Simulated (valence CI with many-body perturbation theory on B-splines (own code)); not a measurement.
Results of a calculation; reference values are marked as such.
# Ac LXXXIV: magnetic and hyperfine properties of the levels

Method: relativistic CI+MBPT: four valence electrons over a frozen Dirac-Fock core [He], a basis of 11 s, 11 p, 10 d, 8 f, 5 g, 2 h functions for each j, with the one-electron correlation potential Σ1 (screened to all orders), the two-electron term Σ2, the three-electron term Σ3, Breit, model QED; selected single and double excitations, second order for the rest, scaled by the run's own slope (own B-spline code, finite nucleus).

The last digits are not significant, and no measured levels were compared; by estimate large intervals hold to a few tenths of a per cent, small ones and those within an open d or f shell to about a per cent. Among the levels kept, up to 1000 cm⁻¹ of a level comes from second order outside the variational space, and about a tenth of that is noise between levels of different J, which matters for small intervals.

A/g_I is the dipole constant over the nuclear g factor μ/I (μ in nuclear magnetons, uniformly magnetised nucleus), B/Q the quadrupole constant per barn. Both hold the static response of the core; the bare values leave it out. Large factors of s and p1/2 electrons are usually good to 5 to 10 %; those of open d and f shells near neutrality can be off by tens of per cent, and small factors of p3/2, d and f electrons come from cancelling terms and can be off by a factor of two or in sign, in half-filled shells by more. B is blank for J = 1/2, where it vanishes, and for nearly pure S terms. Energies count from the lowest level. Levels with J = 0 are left out.

Levels are named by their leading jj configuration (3d3/2^4 stands for four electrons in 3d with j = 3/2), which in mixed levels can hold well under half, so a name can repeat and another be missing. Letters in brackets count levels of one name in rising energy.

| Level | E (eV) | g | A/g_I (MHz) | A/g_I bare | B/Q (MHz/b) | B/Q bare |
| --- | --- | --- | --- | --- | --- | --- |
| (2s^2 2p1/2 2p3/2) J=1 | 3389 | 1.453 | -3040000 | -2990000 | 1590000 | 1590000 |
| (2s^2 2p1/2 2p3/2) J=2 | 3406 | 1.111 | 6140000 | 6150000 | 3080000 | 3080000 |
| (2s 2p1/2^2 2p3/2) J=2 | 3806 | 1.457 | 1.56e+07 | 1.55e+07 | 3110000 | 3110000 |
| (2s 2p1/2^2 2p3/2) J=1 | 3919 | 1.108 | -1.26e+07 | -1.24e+07 | 1710000 | 1710000 |
| (2s^2 2p3/2^2) J=2 | 6839 | 1.277 | 1560000 | 1590000 | 97200 | 97300 |
| (2s 2p1/2 2p3/2^2) J=2 [a] | 7161 | 1.531 | 1.07e+07 | 1.06e+07 | 292000 | 292000 |
| (2s 2p1/2 2p3/2^2) J=3 | 7208 | 1.273 | 1.40e+07 | 1.40e+07 | -9240 | -9290 |
| (2s 2p1/2 2p3/2^2) J=1 [a] | 7328 | 1.289 | -1.62e+07 | -1.60e+07 | -648000 | -649000 |
| (2s 2p1/2 2p3/2^2) J=2 [b] | 7334 | 1.025 | -1390000 | -1300000 | -206000 | -206000 |
| (2s 2p1/2 2p3/2^2) J=1 [b] | 7340 | 1.261 | 3.80e+07 | 3.77e+07 | 406000 | 407000 |
| (2p1/2^2 2p3/2^2) J=2 | 7774 | 1.284 | 1470000 | 1530000 | 94200 | 94300 |
| (2s 2p3/2^3) J=2 | 10689 | 1.427 | 1.58e+07 | 1.56e+07 | -3220000 | -3230000 |
| (2s 2p3/2^3) J=1 | 10802 | 1.129 | -1.27e+07 | -1.25e+07 | -1470000 | -1470000 |
| (2p1/2 2p3/2^3) J=1 | 11191 | 1.454 | -3160000 | -3050000 | -1580000 | -1590000 |
| (2p1/2 2p3/2^3) J=2 | 11208 | 1.104 | 6120000 | 6150000 | -3270000 | -3270000 |
| (2s^2 2p1/2 3s) J=1 | 16297 | 1.280 | 1.85e+07 | 1.84e+07 | -18500 | -18500 |
| (2s^2 2p1/2 3p1/2) J=1 | 16412 | 0.612 | 1.31e+07 | 1.31e+07 | -4290 | -4290 |
| (2s 2p1/2^2 3s) J=1 | 16681 | 1.967 | 3.75e+07 | 3.72e+07 | 5030 | 5030 |
| (2s 2p1/2^2 3p1/2) J=1 | 16812 | 1.300 | 3.21e+07 | 3.18e+07 | -7510 | -7510 |
| (2s^2 2p1/2 3p3/2) J=2 | 17444 | 1.131 | 5360000 | 5350000 | 988000 | 990000 |
| (2s^2 2p1/2 3p3/2) J=1 | 17445 | 1.491 | -4380000 | -4350000 | 499000 | 500000 |
| (2s^2 2p1/2 3d3/2) J=2 | 17525 | 0.729 | 5230000 | 5210000 | 196000 | 197000 |
| (2s^2 2p1/2 3d3/2) J=1 | 17554 | 0.823 | -4660000 | -4650000 | 91500 | 92000 |
| (2s^2 2p1/2 3d5/2) J=2 | 17784 | 1.292 | -1750000 | -1750000 | 240000 | 241000 |
| (2s^2 2p1/2 3d5/2) J=3 | 17791 | 1.081 | 3430000 | 3420000 | 189000 | 190000 |
| (2s 2p1/2^2 3p3/2) J=2 | 17837 | 1.460 | 1.34e+07 | 1.33e+07 | 911000 | 912000 |
| (2s 2p1/2^2 3p3/2) J=1 | 17842 | 1.146 | -1.40e+07 | -1.38e+07 | 504000 | 504000 |
| (2s 2p1/2^2 3d3/2) J=1 | 17916 | 0.478 | -1.42e+07 | -1.41e+07 | 90400 | 91000 |
| (2s 2p1/2^2 3d3/2) J=2 | 17921 | 1.081 | 1.47e+07 | 1.46e+07 | 176000 | 177000 |
| (2s 2p1/2^2 3d5/2) J=3 | 18170 | 1.310 | 9800000 | 9710000 | 182000 | 183000 |
| (2s 2p1/2^2 3d5/2) J=2 | 18191 | 1.040 | -9540000 | -9450000 | 148000 | 149000 |

(1) Take the isotope of mass number 227, with I = 3/2, μ = 1.1 μN and Q = 1.74 b. What is the hyperfine structure of (2s^2 2p1/2 2p3/2) J=2?

Results:

(1) From the table A = 4500000 MHz, B = 5350000 MHz. Shifts from the centre of gravity in MHz: F = 1/2: -1.56e+07, F = 3/2: -1.35e+07, F = 5/2: -5590000, F = 7/2: 1.48e+07.

Run time: the run behind this took 88 s of wall time on one thread of Arm Neoverse V2. The host was shared, so the time is rough.
